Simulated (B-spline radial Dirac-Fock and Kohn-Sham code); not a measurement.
Model: Dirac-Fock energy differences between relaxed states, corrected for Breit and QED terms. Program: a radial atomic solver. Free neutral atoms.

Q: Order these X-ray lines by photon energy, lowest first.
A. Lr Lγ4
B. Eu Kα1
C. No Lβ7
D. Bk Lγ6
E. Pm Kβ2''
F. Cd Kα2

A: C (21356.5 eV), F (22982.2 eV), D (24235.3 eV), A (29779.1 eV), B (41540.1 eV), E (44911.4 eV).

Values without a named source are computed, but for edge energies of neutral atoms, which are taken from tables.
